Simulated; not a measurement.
Values are calculated unless marked as measured or tabulated.
U IV, configuration [Rn] 5f3 (the NIST ground configuration). Level of theory: scalar-relativistic Kohn-Sham, PBEsol, spin-unpolarised, spherical densities, point nucleus (a radial shooting solver on a logarithmic mesh with Libxc functionals).

Radial electron density D(r) = 4 pi r^2 rho(r):

r (bohr),D(r) (e/bohr)
0.002752,71.72
0.003178,81.92
0.00367,92.43
0.004273,103.4
0.004934,113.1
0.005699,121.5
0.006634,128.3
0.007662,132.0
0.008849,132.9
0.0103,130.6
0.0119,126.3
0.01374,121.2
0.01599,117.2
0.01847,117.1
0.02133,122.5
0.02483,134.6
0.02868,150.6
0.03312,166.8
0.03856,178.6
0.04453,180.2
0.05143,171.5
0.05987,156.2
0.06915,144.8
0.07986,144.3
0.09297,156.2
0.1074,170.2
0.124,172.9
0.1444,156.1
0.1667,129.2
0.1925,109.2
0.2241,108.0
0.2589,119.5
0.2989,124.9
0.348,110.7
0.4019,83.67
0.4642,58.48
0.5404,44.24
0.6241,40.01
0.7207,36.93
0.839,30.46
0.969,22.85
1.119,16.72
1.303,12.75
1.505,10.25
1.738,7.830
2.023,5.145
2.336,2.912
2.698,1.362
3.141,0.4895
3.627,0.1495
4.189,0.03645
4.877,0.006374
5.632,0.0009620

D(r) has 4 maxima, at r = 0.00857, 0.0424, 0.118, 0.292 bohr, and minima at 0.0173, 0.0749, 0.209 bohr, inside which lie 1.85, 10.86, 30.08 electrons.

Run time: the run behind this took 0.2 s (wall time) on one thread (processor not recorded).
